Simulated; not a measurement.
The gradient vanishes at this geometry of CH5GaN (charge +1), reached from a start meant as [Ga(Me)(NH2)]+.

```xyz
8

Ga     0.4347    -1.7159     0.4267
C     -0.2281     0.9561    -0.4945
H     -1.2601     1.3317    -0.4671
H     -0.0538     0.4990    -1.4763
H      0.4725     1.7937    -0.3746
N     -0.0241    -0.0276     0.5891
H      0.8308    -3.1767     0.2668
H     -0.1719     0.3397     1.5301
```
Charge +1, spin multiplicity 1.

Is this stationary point a minimum or a saddle point for PBE/def2-TZVP, restricted? Give the evidence from the Hessian.

Minimum. Vibrational wavenumbers (cm⁻¹): 94, 205, 312, 498, 503, 689, 1050, 1069, 1081, 1340, 1415, 1428, 1455, 2108, 2982, 3060, 3073, 3468. Another start of this set ends 107.8 kJ/mol lower at this level (the intended structure, SMILES [CH3][Ga+][NH2]; C1).
